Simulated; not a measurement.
PBE against B3LYP (VWN5) for [WHF4]+, multiplicity 1. Each level is taken at its own relaxed geometries (where no basis is named, def2-TZVP with def2 ECPs; DFT functionals carry a dispersion term only where D3 is named).

The structure compared is the lowest at B3LYP (VWN5) among those that both levels reach and that pass the checks made (modes over 15 cm⁻¹, clear bonding, no singlet with degenerate open orbitals and, where defined, T1 under 0.022 for singlets or 0.03 for open shells and <S²> within 0.1 of the pure value). Its geometry at B3LYP (VWN5):

```xyz
6

W      0.0000     0.1122     0.0718
F      0.0000    -0.1064     1.8493
F      1.7785    -0.1684    -0.1079
F      0.0000     1.6356    -0.8696
F     -1.7785    -0.1684    -0.1079
H      0.0000    -1.3048    -0.8359
```
Charge +1, spin multiplicity 1.

```
quantity                                                                                                                                            PBE  B3LYP (VWN5)  PBE − B3LYP (VWN5)
------------------------------------------------------------------------------------------------------------------------------------------------  -----  ------------  ------------------
four-coordinate with largest angles of 163° and 145° (C1) above five-coordinate with largest angles of 159° and 129°, trans F/F (C2v) (kcal/mol)   35.0          23.4               +11.6
C4v saddle (square pyramidal, H at the apex, trans F/F, F/F; mode on F atoms) above the C2v minimum (kcal/mol)                                      8.0           7.7                +0.3
mean F–W bond (Å)                                                                                                                                 1.809         1.800              +0.009
mean W–H bond (Å)                                                                                                                                 1.692         1.683              +0.009
highest mode (cm⁻¹)                                                                                                                                2046          2097                 -51
harmonic zero-point energy (kcal/mol)                                                                                                             11.13         11.46               -0.32
```

Energy differences are electronic, without zero-point terms. The ab initio and DFT runs are restricted. Only some starts were tried; other isomers or loose complexes may lie lower. Modes are matched by rank, not by symmetry. 

B3LYP (VWN5) is itself an approximate functional, so these are differences between two approximations. Differences are taken before rounding.
Like structures have the same bonds, angles within 12° and torsions within 30°; open shells and d-metal species must also agree within 0.045 Å and 12 % in the top mode, and such a diatomic may not be both longer by over 0.015 Å and stiffer by over 3 % at one level, to screen out the grossest mismatches of electronic state.
Spin–orbit coupling is left out, which matters for heavy atoms. The multiplicity was held at 1; other spin states were not compared, and one may lie lower.
Bonds are judged by distance (1.2 times the sum of covalent radii, 1.32 for bridging hydrogen, 1.5 where pieces are held stiffly; atoms across a flat four-ring of two O, N, S or halogen bridges, and doubly bridged s-block atoms, are not joined).
